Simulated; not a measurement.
`C[CH2][Sn][NH2]` → `C=[N][SnH2][CH3]`  (isomerisation)

Program: an electronic-structure code. Geometries: PBE0-D4/def2-TZVP. ΔE: electronic, gas phase. CCSD(T)/CBS is the MP2 limit (def2-TZVPP, def2-QZVPP) plus CCSD(T) − MP2 in def2-TZVPP, frozen cores. Functionals use def2-TZVPP. def2 core potentials past Kr. For Sn outer-core shells are correlated without core-valence functions, which leaves a few kJ/mol of doubt a bond. One conformer a species, not always the lowest.

| level | ΔE (eV) |
| --- | --- |
| PBE-D4 | 1.61 |
| r2SCAN-D4 | 1.52 |
| PBE0-D4 | 1.58 |
| HF/def2-TZVPP | 1.22 |

What does CCSD(T)/CBS give? (Best estimate.)

The program gave: +1.48 eV. The listed levels differ from it by 0.13, 0.04, 0.10, -0.26 eV.

Largest T1 diagnostic among the species: 0.015.

In def2-TZVPP, CCSD(T) changes the Hartree–Fock value by +0.16 eV (the triples alone add −0.02 eV) and MP2 changes it by +0.33 eV. The D4 term adds +0.04 eV with B3LYP and +0.02 eV with PBE0; it sums over pairs of atoms, weighted by their polarisabilities, and B3LYP, whose exchange is more repulsive, gets the larger term.

B3LYP here is the variant with VWN-RPA as its local correlation; programs differ in this.

CCSD(T)/CBS has its own doubt, a few kJ/mol and more with outer-core shells, so smaller differences from it don't rank the levels.

Wall-clock times of runs on species here (11 atoms): PBE-D4/def2-TZVPP single point (2 runs), 2 to 2.5 s each; r2SCAN-D4/def2-TZVPP single point (2 runs), 3.5 to 4.9 s each; PBE0-D4/def2-TZVP relaxation (2 runs), 22 to 58 s each; CCSD(T)/def2-TZVPP single point (2 runs), 2.7 to 3 min each. They ran on 4 threads of Arm Neoverse V2. The hosts were shared, and the program was a development build.
